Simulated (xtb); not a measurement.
H6Al2O2, singlet, from a rough starting geometry (GFN-xTB shapes and energies of metal compounds can be far from the true ones); xtb with GFN2-xTB.

Input for xtb:
```
$ xtb mol.xyz --gfn 2 --opt vtight --json

# file mol.xyz
10

Al     1.41019232     0.13860298     0.00237708
Al    -1.38138277    -0.15776644    -0.02860936
O     -0.14235221     1.19632019    -0.05691869
H     -0.27812224     2.15151561    -0.03332433
H      2.00957821     0.22070308     1.37563536
H      2.06762741     0.25974004    -1.33658688
O      0.09125834    -1.23755739    -0.00206145
H      0.23727006    -2.16334228    -0.00908677
H     -2.00022733    -0.24535265     1.36024430
H     -2.07980127    -0.26165866    -1.34456573
```

It wrote (shortened):

```
   ID    Z sym.   atoms
    1   13 Al     1, 2
    2    8 O      3, 7
    3    1 H      4-6, 8-10

           -------------------------------------------------
          |                Calculation Setup                |
           -------------------------------------------------

           -------------------------------------------------
          |                 G F N 2 - x T B                 |
           -------------------------------------------------

          ...................................................
          :                      SETUP                      :
          :.................................................:
          :  # basis functions                  34          :
          :  # atomic orbitals                  32          :
          :  # shells                           16          :
          :  # electrons                        24          :
          :  max. iterations                   250          :
          :  Hamiltonian                  GFN2-xTB          :
          :  restarted?                      false          :
          :  GBSA solvation                  false          :
          :  PC potential                    false          :
          :  electronic temp.          300.0000000     K    :
          :  accuracy                    1.0000000          :
          :  -> integral cutoff          0.2500000E+02      :
          :  -> integral neglect         0.1000000E-07      :
          :  -> SCF convergence          0.1000000E-05 Eh   :
          :  -> wf. convergence          0.1000000E-03 e    :
          :  Broyden damping             0.4000000          :
          :  net charge                          0          :
          :  unpaired electrons                  0          :
          ...................................................

 iter      E             dE          RMSdq      gap      omega  full diag
   1    -13.5104718 -0.135105E+02  0.195E+01    6.43       0.0  T
   2    -13.5980789 -0.876071E-01  0.150E+01    5.76       1.0  T
   3    -13.5737505  0.243283E-01  0.391E+00    5.43       1.0  T
   4    -13.6220416 -0.482911E-01  0.211E+00    5.87       1.0  T
   5    -13.6236134 -0.157173E-02  0.504E-01    5.88       1.0  T
   6    -13.6237653 -0.151968E-03  0.189E-01    5.84       1.0  T
   7    -13.6238100 -0.446826E-04  0.735E-02    5.84       1.0  T
   8    -13.6238090  0.101374E-05  0.444E-02    5.85       1.0  T
   9    -13.6238117 -0.266828E-05  0.493E-03    5.85       6.4  T
  10    -13.6238117  0.131549E-08  0.226E-03    5.85      14.0  T
  11    -13.6238117 -0.198967E-07  0.607E-04    5.85      52.1  T
  12    -13.6238117 -0.465308E-09  0.224E-04    5.85     141.5  T

   *** convergence criteria satisfied after 12 iterations ***

         :::::::::::::::::::::::::::::::::::::::::::::::::::::
         ::                     SUMMARY                     ::
         :::::::::::::::::::::::::::::::::::::::::::::::::::::
         :: total energy             -13.536819748351 Eh    ::
         :: gradient norm              0.047377323683 Eh/a0 ::
         :: HOMO-LUMO gap              5.849139685091 eV    ::
         ::.................................................::
         :: SCC energy               -13.623807158042 Eh    ::
         :: -> isotropic ES            0.092382425439 Eh    ::
         :: -> anisotropic ES          0.018082824906 Eh    ::
         :: -> anisotropic XC         -0.007776662149 Eh    ::
         :: -> dispersion             -0.005983130295 Eh    ::
         :: repulsion energy           0.086987409691 Eh    ::
         :: add. restraining           0.000000000000 Eh    ::
         :: total charge               0.000000000000 e     ::
         :::::::::::::::::::::::::::::::::::::::::::::::::::::

      -----------------------------------------------------------
     |                   =====================                   |
     |                        A N C O P T                        |
[...]
 * total energy  :   -13.5368197 Eh     change       -0.2702549E-10 Eh
 * total energy  :   -13.5393388 Eh     change       -0.2519030E-02 Eh
 * total energy  :   -13.5399622 Eh     change       -0.6234070E-03 Eh
 * total energy  :   -13.5400877 Eh     change       -0.1254886E-03 Eh
 * total energy  :   -13.5401384 Eh     change       -0.5076403E-04 Eh
 * total energy  :   -13.5401545 Eh     change       -0.1605302E-04 Eh
 * total energy  :   -13.5401647 Eh     change       -0.1024984E-04 Eh
 * total energy  :   -13.5401700 Eh     change       -0.5285586E-05 Eh
 * total energy  :   -13.5401733 Eh     change       -0.3244818E-05 Eh
 * total energy  :   -13.5401740 Eh     change       -0.7088215E-06 Eh
 * total energy  :   -13.5401745 Eh     change       -0.4909300E-06 Eh
 * total energy  :   -13.5401746 Eh     change       -0.8714284E-07 Eh
   *** GEOMETRY OPTIMIZATION CONVERGED AFTER 12 ITERATIONS ***
         :: total energy             -13.540174558189 Eh    ::
[...]
        12        2.0000           -0.3831605             -10.4263 (HOMO)
        13                         -0.1607961              -4.3755 (LUMO)
        14                         -0.1561332              -4.2486
        15                         -0.1374133              -3.7392
        16                         -0.1304812              -3.5506
        17                         -0.1228421              -3.3427
        18                         -0.1000877              -2.7235
        19                         -0.0719348              -1.9574
        20                         -0.0669793              -1.8226
        21                         -0.0061705              -0.1679
        22                          0.0161779               0.4402
        23                          0.0768961               2.0924
       ...                                ...                  ...
        32                          1.2565000              34.1911
      -------------------------------------------------------------
                  HL-Gap            0.2223645 Eh            6.0508 eV
             Fermi-level           -0.2719783 Eh           -7.4009 eV

     #   Z          covCN         q      C6AA      α(0)
     1  13 Al       4.025     0.433    91.950    19.540
     2  13 Al       4.025     0.433    91.952    19.540
     3   8 O        2.261    -0.375    20.315     6.087
     4   1 H        0.806     0.312     0.685     1.300
     5   1 H        0.883    -0.185     9.793     4.899
     6   1 H        0.883    -0.185     9.789     4.897
     7   8 O        2.261    -0.375    20.315     6.087
     8   1 H        0.806     0.312     0.685     1.300
     9   1 H        0.883    -0.185     9.796     4.899
    10   1 H        0.883    -0.185     9.793     4.898

 Mol. C6AA /au·bohr⁶  :       1734.841454
 Mol. C8AA /au·bohr⁸  :      74724.748933
 Mol. α(0) /au        :         73.448454

Wiberg/Mayer (AO) data.
largest (>0.10) Wiberg bond orders for each atom

 ---------------------------------------------------------------------------
     #   Z sym  total        # sym  WBO       # sym  WBO       # sym  WBO
 ---------------------------------------------------------------------------
     1  13 Al   3.401 --     6 H    0.872     5 H    0.872     3 O    0.755
                             7 O    0.755     2 Al   0.112
     2  13 Al   3.402 --    10 H    0.872     9 H    0.872     7 O    0.755
                             3 O    0.755     1 Al   0.112
     3   8 O    2.449 --     4 H    0.866     1 Al   0.755     2 Al   0.755
     4   1 H    0.902 --     3 O    0.866
     5   1 H    0.966 --     1 Al   0.872
     6   1 H    0.966 --     1 Al   0.872
     7   8 O    2.449 --     8 H    0.866     2 Al   0.755     1 Al   0.755
     8   1 H    0.902 --     7 O    0.866
     9   1 H    0.966 --     2 Al   0.872
    10   1 H    0.966 --     2 Al   0.872
 ---------------------------------------------------------------------------

Topologies differ in total number of bonds
Writing topology from bond orders to xtbtopo.mol

molecular dipole:
                 x           y           z       tot (Debye)
 q only:       -0.000      -0.000       0.001
   full:       -0.000      -0.000       0.001       0.003
molecular quadrupole (traceless):
                xx          xy          yy          xz          yz          zz
 q only:       -6.159      -2.100      11.591       0.006      -0.075      -5.431
  q+dip:       -9.657      -2.725      13.370      -0.006      -0.077      -3.713
   full:       -6.755      -3.062      19.159       0.027      -0.137     -12.404

optimized geometry written to: xtbopt.xyz

           -------------------------------------------------
          | TOTAL ENERGY              -13.540174558189 Eh   |
          | GRADIENT NORM               0.000085263107 Eh/α |
          | HOMO-LUMO GAP               6.050844859216 eV   |
           -------------------------------------------------

normal termination of xtb
```
